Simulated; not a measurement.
Consider the formal exchange of groups at a C–In bond: `[SiH3][CH](Cl)[InH2]` + CH₄ → `CC([SiH3])Cl` + `[InH3]`.

Calculated with an electronic-structure code (gas phase, PBE0-D4/def2-TZVP geometries, no zero-point term in ΔE). CCSD(T)/CBS adds triple-zeta CCSD(T) − MP2 to the extrapolated MP2 energy (def2 sets, frozen cores). This one scheme is used for every species. Functionals use def2-TZVPP. def2 core potentials past Kr. For In outer-core shells are correlated without core-valence functions, which leaves a few kJ/mol of doubt a bond. Close contacts that the SMILES don't draw, and that count in the energies: In···Cl 2.92 Å in `[SiH3][CH](Cl)[InH2]`.

`[SiH3][CH](Cl)[InH2]`:

Z-matrix (Å, degrees):
```
Si
C 1 1.862
H 1 1.488 2 112.6
H 1 1.490 2 107.4 3 120.1
H 1 1.485 2 109.5 3 -121.4
Cl 2 1.826 1 109.9 3 59.5
In 2 2.185 1 119.0 3 164.9
H 2 1.089 1 113.4 3 -59.0
H 7 1.716 2 116.2 1 157.6
H 7 1.715 2 116.0 1 -28.1
```

CH₄:

Z-matrix (Å, degrees):
```
C
H 1 1.090
H 1 1.090 2 109.5
H 1 1.090 2 109.5 3 -120.0
H 1 1.090 2 109.5 3 120.0
```

`CC([SiH3])Cl`:

```xyz
11

C    -0.237   -0.018    1.407
C     0.624   -0.153    0.169
Si   -0.326    0.001   -1.458
Cl    1.892    1.126    0.151
H     0.367   -0.080    2.315
H    -0.770    0.935    1.416
H    -0.977   -0.824    1.432
H     1.173   -1.096    0.188
H    -0.985    1.330   -1.503
H    -1.364   -1.066   -1.514
H     0.602   -0.154   -2.604
```

`[InH3]`:

Cartesian coordinates in Å:
```
In 0.000 0.000 0.000
H -0.362 0.709 -1.529
H -0.576 0.736 1.449
H 0.937 -1.445 0.080
```

```json
{"species": "`[SiH3][CH](Cl)[InH2]`", "CAM-B3LYP-D4 energy (Eh)": "-981.52048"}
{"species": "CH₄", "CAM-B3LYP-D4 energy (Eh)": "-40.50551"}
{"species": "`CC([SiH3])Cl`", "CAM-B3LYP-D4 energy (Eh)": "-830.14435"}
{"species": "`[InH3]`", "CAM-B3LYP-D4 energy (Eh)": "-191.87039"}
```

**Question.** Work out ΔE.

**Answer.** ΔE = (-830.14435) + (-191.87039) − (-981.52048) − (-40.50551) = 0.01125 Eh = +29.5 kJ/mol. CCSD(T)/CBS gives +46.3 kJ/mol.

Largest T1 diagnostic among the species: 0.014.

From r2SCAN to r2SCAN0 (25 % exact exchange), in def2-TZVPP and without D4, ΔE moves by −4.5 kJ/mol. In def2-TZVPP, CCSD(T) changes the Hartree–Fock value by +18.1 kJ/mol (the triples alone add +3.6 kJ/mol) and MP2 changes it by +24.6 kJ/mol. At CCSD(T), def2-SVP lies −19.2 kJ/mol from the extrapolated value and def2-TZVPP −7.8 kJ/mol.

Wall times of runs on species here (4 to 11 atoms): CCSD(T)/def2-SVP single point (4 runs), 0.2 to 5.5 s each; PBE0-D4/def2-TZVPP single point (4 runs), 0.25 to 3.6 s each; CAM-B3LYP-D4/def2-TZVPP single point (4 runs), 0.35 to 4.2 s each; PBE0-D4/def2-TZVP relaxation (4 runs), 0.85 to 30 s each; CCSD(T)/def2-TZVPP single point (4 runs), 0.55 s to 2.9 min each; PBE0-D4/def2-TZVP vibrational analysis (4 runs), 1.7 s to 2.5 min each. They ran on 2 to 4 threads of Arm Neoverse V1 or Arm Neoverse V2 (where recorded). Some hosts were shared, and the program was a development build.
